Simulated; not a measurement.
Problem. Cm+, configuration [Rn] 5f7 6d2 (not the ground configuration). All-electron calculation, scalar-relativistic Kohn-Sham, SCAN, spin-polarised, spherical densities, finite nucleus; open shells are filled with parallel spins first (spin-orbit coupling, left out, can overturn this in heavy ions); meta-GGA in the generalised Kohn-Sham scheme; Fermi nuclear charge, rms radius 5.8153 fm. Program: a radial shooting solver on a logarithmic mesh with Libxc functionals. Some entries of the table are withheld. Estimate them.

| orbital | occ. | eigenvalue (hartree) | <r> (bohr) | <r^2> (bohr^2) |
|---|---|---|---|---|
| 1s down | 1 | -4734.866 | 0.01280 | 0.0002317 |
| 1s up | 1 | -4734.865 | 0.01280 | 0.0002317 |
| 2s up | 1 | -901.7091 | 0.05369 | 0.003438 |
| 2s down | 1 | -901.7063 | 0.05369 | 0.003438 |
| 2p up | 3 | -737.7326 | 0.05064 | 0.003148 |
| 2p down | 3 | -737.7300 | 0.05064 | 0.003148 |
| 3s up | 1 | -231.6489 | 0.1386 | 0.02202 |
| 3s down | 1 | -231.6216 | 0.1386 | 0.02201 |
| 3p up | 3 | -186.4231 | 0.1438 | 0.02403 |
| 3p down | 3 | -186.3917 | 0.1438 | 0.02403 |
| 3d up | 5 | -149.5372 | 0.1312 | 0.02012 |
| 3d down | 5 | -149.5088 | 0.1312 | 0.02012 |
| 4s up | 1 | -61.04213 | 0.2987 | 0.1006 |
| 4s down | 1 | -61.01863 | 0.2988 | 0.1007 |
| 4p up | 3 | -46.24290 | 0.3234 | 0.1187 |
| 4p down | 3 | -46.22183 | 0.3234 | 0.1187 |
| 4d up | 5 | -32.14729 | 0.3350 | 0.1290 |
| 4d down | 5 | -32.12142 | 0.3349 | 0.1290 |
| 4f up | 7 | -17.59125 | 0.3277 | 0.1251 |
| 4f down | 7 | -17.55063 | 0.3275 | 0.1250 |
| 5s up | 1 | -14.10455 | 0.6149 | 0.4221 |
| 5s down | 1 | -14.00027 | 0.6137 | 0.4207 |
| 5p up | 3 | -9.45867 | 0.6924 | 0.5373 |
| 5p down | 3 | -9.32568 | 0.6913 | 0.5361 |
| 5d up | 5 | -4.74286 | 0.8031 | 0.7315 |
| 5d down | 5 | -4.58051 | 0.8032 | 0.7332 |
| 6s up | 1 | (1) | 1.352 | 2.044 |
| 6s down | 1 | (2) | 1.366 | 2.088 |
| 6p up | 3 | -1.18147 | 1.695 | (3) |
| 6p down | 3 | -1.08665 | 1.695 | (4) |
| 5f up | 7 | -0.48496 | 1.222 | 1.838 |
| 6d up | 2 | -0.28689 | 2.780 | 9.047 |

Solution. 
(1) 6s up eigenvalue (hartree): -2.26594
(2) 6s down eigenvalue (hartree): -2.17945
(3) 6p up <r^2> (bohr^2): 3.238
(4) 6p down <r^2> (bohr^2): 3.237

Time and hardware: the run behind this took 0.39 s on one thread (processor not recorded).
